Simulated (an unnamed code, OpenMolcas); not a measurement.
## C3H3BN2 (SMILES CB(C#N)C#N): methods side by side

C3H3BN2 has 9 atoms, charge 0, and is taken as a singlet. SMILES: `CB(C#N)C#N`. The shape is that of a PBE0-D4/def2-TZVP optimisation.

Each level gives the dipole moment (D). The values are calculated.

```json
{"level": "HF/def2-SVP", "kind": "Hartree–Fock", "program": "OpenMolcas", "value (D)": "3.69"}
{"level": "BLYP/def2-SVP", "kind": "GGA", "program": "OpenMolcas", "value (D)": "3.40"}
{"level": "PBE/def2-SVP", "kind": "GGA", "program": "OpenMolcas", "value (D)": "3.47"}
{"level": "revPBE/def2-SVP", "kind": "GGA", "program": "OpenMolcas", "value (D)": "3.45"}
{"level": "M06-L/def2-SVP", "kind": "meta-GGA", "program": "OpenMolcas", "value (D)": "3.63"}
{"level": "r2SCAN/def2-SVP", "kind": "meta-GGA", "program": "OpenMolcas", "value (D)": "3.60"}
{"level": "B3LYP/def2-SVP", "kind": "global hybrid", "program": "OpenMolcas", "value (D)": "3.49"}
{"level": "MP2/def2-SVP", "kind": "perturbation theory", "program": "unnamed code", "value (D)": "3.40"}
```

The values span 3.40 to 3.69 D. Magnitudes only.

Wall time of the runs with 9 atoms in the input: unnamed code, 13 s on one thread of Arm Neoverse V1. Each time covers all that its run computed. The hosts were shared, so the times are rough. The unnamed code was a development build.
